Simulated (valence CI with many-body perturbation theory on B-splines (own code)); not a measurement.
**Ra81+: E2, E3, M1, M2 decay**

Computed by configuration interaction combined with many-body perturbation theory (CI+MBPT): five valence electrons over a frozen Dirac-Fock core [He], radial functions for each j: 9 s, 9 p, 8 d, 6 f, 3 g, 1 h, with the one-electron correlation potential Σ1 (screened to all orders), the two-electron term Σ2, the three-electron term Σ3, Breit, model QED; selected single and double excitations, second order for the rest (own B-spline code, finite nucleus).

No measured spectrum was set against this ion. As an estimate, large intervals hold to a few tenths of a per cent, small ones and those within an open d or f shell to about a per cent. Among the levels kept, up to 1200 cm⁻¹ of a level comes from second order outside the variational space, and about a tenth of that is noise between levels of different J, which matters for small intervals.

Lines 1 to 50 of 66 in falling wavelength, among levels below 17485 eV, chosen from the decays that carry over 1 % of a level's rate. Wavelengths and rates use the calculated energies. Electric multipoles are in the length gauge, E1 and E2 with the static RPA response of the core. S is in atomic units (e²a₀⁴ for E2 and M2, e²a₀⁶ for E3), for M1 in squared Bohr magnetons. Weak lines are less certain than strong ones. Lines between different terms over intervals too small for the method are left out, as are lines whose strength nearly cancels. The highest levels of a list are the least certain.

Levels are named by their leading jj configuration (3d3/2^4 stands for four electrons in 3d with j = 3/2), which in mixed levels can hold well under half, so a name can repeat and another be missing. Letters in brackets count levels of one name in rising energy.

```csv
λ vac (nm),Upper,Lower,Type,A (s⁻¹),S (a.u.)
0.3913,(2s^2 2p1/2 2p3/2^2) J=3/2,(2s^2 2p1/2^2 2p3/2) J=3/2,M1,2.81e+11,2.49e+00
0.3900,(2s^2 2p3/2^3) J=3/2,(2s^2 2p1/2 2p3/2^2) J=1/2,M1,7.01e+10,6.17e-01
0.3897,(2s^2 2p1/2 2p3/2 3p3/2) J=5/2 [a],(2s^2 2p1/2^2 3p3/2) J=3/2,M1,1.80e+11,2.37e+00
0.3886,(2s^2 2p1/2 2p3/2^2) J=5/2,(2s^2 2p1/2^2 2p3/2) J=3/2,M1,4.63e+10,6.05e-01
0.3886,(2s^2 2p1/2 2p3/2^2) J=5/2,(2s^2 2p1/2^2 2p3/2) J=3/2,E2,3.72e+09,1.77e-05
0.3884,(2s^2 2p1/2 2p3/2 3p1/2) J=1/2,(2s^2 2p1/2^2 3p1/2) J=1/2,M1,1.91e+11,8.29e-01
0.3877,(2s^2 2p1/2 2p3/2 3p1/2) J=3/2 [a],(2s^2 2p1/2^2 3p1/2) J=1/2,M1,1.39e+11,1.20e+00
0.3814,(2s^2 2p3/2^3) J=3/2,(2s^2 2p1/2 2p3/2^2) J=5/2,M1,7.48e+10,6.15e-01
0.3801,(2s^2 2p1/2 2p3/2^2) J=1/2,(2s^2 2p1/2^2 2p3/2) J=3/2,M1,1.48e+11,6.04e-01
0.3801,(2s^2 2p1/2 2p3/2^2) J=1/2,(2s^2 2p1/2^2 2p3/2) J=3/2,E2,2.98e+09,4.22e-06
0.3788,(2s^2 2p3/2^3) J=3/2,(2s^2 2p1/2 2p3/2^2) J=3/2,M1,2.96e+11,2.39e+00
0.09941,(2s^2 2p1/2 2p3/2 3p1/2) J=1/2,(2s^2 2p1/2 2p3/2^2) J=1/2,M1,1.17e+11,8.54e-03
0.09936,(2s^2 2p1/2 2p3/2 3p1/2) J=3/2 [a],(2s^2 2p1/2 2p3/2^2) J=1/2,E2,7.39e+11,2.56e-06
0.09927,(2s^2 2p1/2 2p3/2 3p1/2) J=5/2,(2s^2 2p1/2 2p3/2^2) J=1/2,E2,1.52e+12,7.87e-06
0.09885,(2s^2 2p1/2^2 3p1/2) J=1/2,(2s^2 2p1/2^2 2p3/2) J=3/2,E2,7.85e+12,1.32e-05
0.09885,(2s^2 2p1/2^2 3p1/2) J=1/2,(2s^2 2p1/2^2 2p3/2) J=3/2,M1,3.55e+11,2.55e-02
0.09884,(2s^2 2p1/2 2p3/2 3p1/2) J=1/2,(2s^2 2p1/2 2p3/2^2) J=5/2,E2,1.60e+12,2.70e-06
0.09879,(2s^2 2p1/2 2p3/2 3p1/2) J=3/2 [a],(2s^2 2p1/2 2p3/2^2) J=5/2,M1,2.19e+11,3.13e-02
0.09879,(2s^2 2p1/2 2p3/2 3p1/2) J=3/2 [a],(2s^2 2p1/2 2p3/2^2) J=5/2,E2,9.27e+10,3.11e-07
0.09878,(2s^2 2p1/2 2p3/2 3p1/2) J=3/2 [b],(2s^2 2p1/2 2p3/2^2) J=1/2,E2,7.80e+11,2.62e-06
0.09870,(2s^2 2p1/2 2p3/2 3p1/2) J=5/2,(2s^2 2p1/2 2p3/2^2) J=5/2,E2,4.43e+12,2.22e-05
0.09870,(2s^2 2p1/2 2p3/2 3p1/2) J=5/2,(2s^2 2p1/2 2p3/2^2) J=5/2,M1,1.69e+11,3.62e-02
0.09866,(2s^2 2p1/2 2p3/2 3p1/2) J=1/2,(2s^2 2p1/2 2p3/2^2) J=3/2,E2,2.40e+12,4.01e-06
0.09866,(2s^2 2p1/2 2p3/2 3p1/2) J=1/2,(2s^2 2p1/2 2p3/2^2) J=3/2,M1,3.03e+11,2.16e-02
0.09862,(2s^2 2p1/2 2p3/2 3p1/2) J=3/2 [a],(2s^2 2p1/2 2p3/2^2) J=3/2,E2,4.66e+12,1.55e-05
0.09853,(2s^2 2p1/2 2p3/2 3p1/2) J=5/2,(2s^2 2p1/2 2p3/2^2) J=3/2,E2,1.11e+12,5.52e-06
0.09822,(2s^2 2p1/2 2p3/2 3p1/2) J=3/2 [b],(2s^2 2p1/2 2p3/2^2) J=5/2,E2,4.35e+12,1.42e-05
0.09805,(2s^2 2p1/2 2p3/2 3p1/2) J=3/2 [b],(2s^2 2p1/2 2p3/2^2) J=3/2,E2,4.20e+11,1.36e-06
0.09805,(2s^2 2p1/2 2p3/2 3p1/2) J=3/2 [b],(2s^2 2p1/2 2p3/2^2) J=3/2,M1,1.63e+11,2.28e-02
0.09214,(2s^2 2p1/2 2p3/2 3p3/2) J=3/2 [b],(2s^2 2p1/2 2p3/2^2) J=1/2,E2,1.53e+12,3.62e-06
0.09210,(2s 2p1/2^2 2p3/2 3p3/2) J=7/2,(2s 2p1/2^2 2p3/2^2) J=5/2,E2,2.56e+12,1.21e-05
0.09208,(2s^2 2p1/2 2p3/2 3p3/2) J=5/2 [b],(2s^2 2p1/2 2p3/2^2) J=1/2,E2,1.61e+12,5.70e-06
0.09203,(2s 2p1/2^2 2p3/2 3p3/2) J=1/2 [b],(2s 2p1/2^2 2p3/2^2) J=3/2,E2,4.92e+12,5.80e-06
0.09195,(2s^2 2p1/2 2p3/2 3p3/2) J=5/2 [a],(2s^2 2p1/2 2p3/2^2) J=5/2,E2,6.36e+11,2.24e-06
0.09191,(2s^2 2p1/2 2p3/2 3p3/2) J=1/2 [a],(2s^2 2p1/2 2p3/2^2) J=5/2,E2,7.69e+11,9.01e-07
0.09188,(2s^2 2p1/2^2 3p3/2) J=3/2,(2s^2 2p1/2^2 2p3/2) J=3/2,E2,4.03e+12,9.43e-06
0.09188,(2s^2 2p1/2 2p3/2 3p3/2) J=3/2 [a],(2s^2 2p1/2 2p3/2^2) J=5/2,E2,2.09e+12,4.88e-06
0.09184,(2s^2 2p1/2 2p3/2 3p3/2) J=7/2,(2s^2 2p1/2 2p3/2^2) J=5/2,E2,2.88e+12,1.34e-05
0.09180,(2s^2 2p1/2 2p3/2 3p3/2) J=5/2 [a],(2s^2 2p1/2 2p3/2^2) J=3/2,E2,2.53e+12,8.84e-06
0.09176,(2s^2 2p1/2 2p3/2 3p3/2) J=1/2 [a],(2s^2 2p1/2 2p3/2^2) J=3/2,E2,2.53e+12,2.94e-06
0.09173,(2s^2 2p1/2 2p3/2 3p3/2) J=3/2 [a],(2s^2 2p1/2 2p3/2^2) J=3/2,E2,9.28e+11,2.15e-06
0.09170,(2s^2 2p1/2 2p3/2 3p3/2) J=7/2,(2s^2 2p1/2 2p3/2^2) J=3/2,E2,3.25e+11,1.50e-06
0.09165,(2s^2 2p1/2 2p3/2 3p3/2) J=3/2 [b],(2s^2 2p1/2 2p3/2^2) J=5/2,E2,1.52e+11,3.52e-07
0.09138,(2s^2 2p1/2 2p3/2 3p3/2) J=1/2 [b],(2s^2 2p1/2 2p3/2^2) J=5/2,E2,5.43e+12,6.18e-06
0.09123,(2s^2 2p1/2 2p3/2 3p3/2) J=1/2 [b],(2s^2 2p1/2 2p3/2^2) J=3/2,E2,2.69e+12,3.03e-06
0.09110,(2s 2p1/2^2 2p3/2 3p3/2) J=1/2 [b],(2s 2p1/2^2 2p3/2^2) J=5/2,E2,1.45e+12,1.63e-06
0.08985,(2s 2p1/2^2 2p3/2 3d5/2) J=9/2,(2s 2p1/2^2 2p3/2^2) J=5/2,M2,3.12e+11,1.63e-06
0.08985,(2s 2p1/2^2 2p3/2 3d5/2) J=9/2,(2s 2p1/2^2 2p3/2^2) J=5/2,E3,2.01e+10,3.03e-07
0.08952,(2s^2 2p1/2 2p3/2 3d5/2) J=9/2,(2s^2 2p1/2 2p3/2^2) J=5/2,M2,3.12e+11,1.60e-06
0.08952,(2s^2 2p1/2 2p3/2 3d5/2) J=9/2,(2s^2 2p1/2 2p3/2^2) J=5/2,E3,2.06e+10,3.02e-07
```

Cost: the calculation behind this took 2.9 min of wall time on one thread of Arm Neoverse V1. The host was shared, so the time is rough.
